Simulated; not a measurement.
Values are calculated unless marked as measured or tabulated.
Task: Valence configurations of Ra+ (all share [Rn]). Level of theory: scalar-relativistic Kohn-Sham, BLYP, spin-polarised, spherical densities, point nucleus; open shells are filled with parallel spins first (spin-orbit coupling, left out, can overturn this in heavy ions) (a radial shooting solver on a logarithmic mesh with Libxc functionals). Order these by energy: 6d1; 5f0.5 7s0.5; 7p1; 7s0.5 7p0.5; 7s1.

Result: From the lowest, in eV above it: 7s1 0.000; 7s0.5 7p0.5 1.574; 6d1 1.739; 5f0.5 7s0.5 2.814; 7p1 3.148. NIST lists [Rn] 7s1 as the ground configuration; this level of theory agrees among the configurations tried. The energies are those of spherical high-spin densities, not of single terms.

Time and hardware: 5 timed runs behind this took 0.32 to 0.38 s of wall time each (median 0.33 s), on one thread (processor not recorded).
